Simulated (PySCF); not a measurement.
**Ionisation energy of Ds⁶⁵⁺ by level of theory**

Ds⁶⁵⁺ [Kr] 4d9 (2D) → Ds⁶⁶⁺ [Kr] 4d8 (3F), as a difference of total energies. All numbers are calculated (PySCF 2.14, the non-relativistic Hamiltonian (point nucleus), in an even-tempered Gaussian basis (17 s from 11 bohr⁻², ratio 2.5; 11 p from 14 bohr⁻², ratio 2.5; 8 d from 14 bohr⁻², ratio 2.5; 4 f from 66 bohr⁻², ratio 2.7; 3 g from 99 bohr⁻², ratio 2.7)). Correlated levels: outer shells: [Ar] 3d10 frozen; virtual orbitals above 40 to 60 times the deepest correlated orbital energy dropped. The calculations carry no spin-orbit coupling.

```json
{"method": "UHF", "ionisation energy (eV)": "4688.0"}
{"method": "LDA", "ionisation energy (eV)": "4690.0"}
{"method": "PBE", "ionisation energy (eV)": "4689.5"}
{"method": "PBE0", "ionisation energy (eV)": "4689.8"}
{"method": "r2SCAN", "ionisation energy (eV)": "4689.0"}
{"method": "BHandHLYP", "ionisation energy (eV)": "4689.4"}
{"method": "r2SCAN0", "ionisation energy (eV)": "4689.4"}
{"method": "MP2 (outer shells)", "ionisation energy (eV)": "4688.4"}
{"method": "SCS-MP2 (outer shells)", "ionisation energy (eV)": "4688.3"}
```

Spin-orbit coupling is strong in these open shells (close to jj coupling). The scalar numbers leave it out and a first-order estimate fails, so it can dominate the gap to the real levels.

All relativistic terms are absent from these numbers, so their closeness to the reference says little about the methods.

For comparison: 4680 ± 30 eV (theoretical estimate listed by NIST; NIST Atomic Spectra Database, ionization energies).
